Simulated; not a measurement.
Gas-phase electronic energies from the program, PBE0-D4/def2-TZVP geometries. CCSD(T)/CBS adds triple-zeta CCSD(T) − MP2 to the extrapolated MP2 energy (def2 sets, frozen cores). This one scheme is used for every species. DFT in def2-TZVPP. HSE06 is defined as in plane-wave codes. Elements past krypton have def2 core potentials. For In outer-core shells are correlated without core-valence functions, which leaves a few kJ/mol of doubt a bond. Each species was taken in one conformer, which may not be the lowest.

Reaction (formal exchange of groups at the In–S bond): `[F][In]([SH])[SH]` + `CC` → `C[CH2][In]([F])[SH]` + H₂S

**Question.** Is it downhill or uphill in electronic energy at CCSD(T)/CBS, and by how much? (An estimate is asked.)

**Answer.** The program gave: Uphill: ΔE = +24.3 kcal/mol.

**Question.** What do these levels give: PBE0-D4, HSE06-D4, r2SCAN0, HF/def2-SVP, MP2/def2-SVP, MP2/def2-QZVPP? (Best estimate.)

**Answer.** The calculation gave: PBE0-D4 25.6, HSE06-D4 25.6, r2SCAN0 26.7, HF/def2-SVP 29.4, MP2/def2-SVP 26.6, MP2/def2-QZVPP 24.3 kcal/mol.

**Question.** What do rigid-rotor, harmonic-oscillator terms from PBE0-D4/def2-TZVP frequencies (298.15 K, 1 bar) make of the CCSD(T)/CBS value? (Estimate.)

**Answer.** The program gave: ΔZPE = -2.5 kcal/mol, ΔH = +22.3 kcal/mol, ΔS = 14 J/(mol·K), ΔG = +21.3 kcal/mol. Modes under 50 cm⁻¹ make the entropy rough.

Largest T1 diagnostic among the species: 0.015.

From PBE to PBE0 (25 % exact exchange), in def2-TZVPP and without D4, ΔE moves by +1.0 kcal/mol. Leaving LDA and LC-ωPBE aside and taking each functional with its dispersion term where it has one, the values, not all of them listed here, spread over 2.9 kcal/mol, from BLYP-D4 to B97M-V. LDA lies −1.3 kcal/mol from PBE without D4.

Wall times of runs on species here (3 to 11 atoms): BLYP-D4/def2-TZVPP single point (4 runs), 0.2 to 4.5 s each on 2 to 4 threads; LC-wPBE/def2-TZVPP single point, 1.8 s on 4 threads; MP2/def2-QZVPP single point (2 runs), 7.5 to 47 s each on 4 threads; CCSD(T)/def2-QZVPP single point (2 runs), 8 s to 4.8 min each on 2 threads. The processor was Arm Neoverse V2 (where recorded). Some hosts were shared, and the program was a development build.
